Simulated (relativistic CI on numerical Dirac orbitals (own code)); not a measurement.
Sensitivity of the levels of Rf⁵⁴⁺ to α and to the nuclear radius

Calculated at this level of theory: Dirac-Coulomb-Breit CI, KLI orbitals optimised for each configuration, derivatives by finite differences, unscaled Slater integrals, QED left out (own radial code, finite nucleus).

CI space (outside the closed core [Ar] 3d10 4p6 4d10): 4s2 4f4, 4s2 4f3 5s, 4s2 4f3 5p, 4s2 4f2 5s2, 4s 4f5, 4f4 5s2. Levels of other configurations are missing.

With x = (α/α₀)² − 1 an excitation energy changes as ω = ω₀ + qx; K = 2q/ω₀ is the relative enhancement. Terms are leading LS components, so labels can repeat. The field-shift factor is F = δν/δ⟨r²⟩ for the transition from the lowest level.

Lowest level 4s2 4f4 3H_4.

```tsv
Level	ω₀ (cm⁻¹)	q (cm⁻¹)	F (GHz/fm²)
4s2 4f4 3F_2	58089	-4414	1.55
4s2 4f4 3P_0	181626	4660	8.55
4s2 4f4 5I_5	195296	216000	45.9
4s2 4f4 5I_4	228605	207700	45.8
4s2 4f4 5F_1	242688	214000	47.3
4s2 4f4 3K_6	245059	219100	48.8
4s2 4f4 3L_7	253135	209300	47.7
4s2 4f4 3M_8	257921	203100	47
4s2 4f4 3G_3	257956	211300	47.7
4s2 4f4 5G_2	262844	211900	47.9
4s2 4f4 5G_3	270712	213800	48.6
4s2 4f4 3P_2	284006	218500	50
4s2 4f4 3I_5	304618	215000	50.6
```

At this charge energies of transitions that change n are usually good to better than 1 %, and those within a shell (Δn = 0) to a few per cent.

Q: Which transition from the lowest level has the largest |K|?

A: 4s2 4f4 5I_5 at 195296 cm⁻¹, K = 2.21.
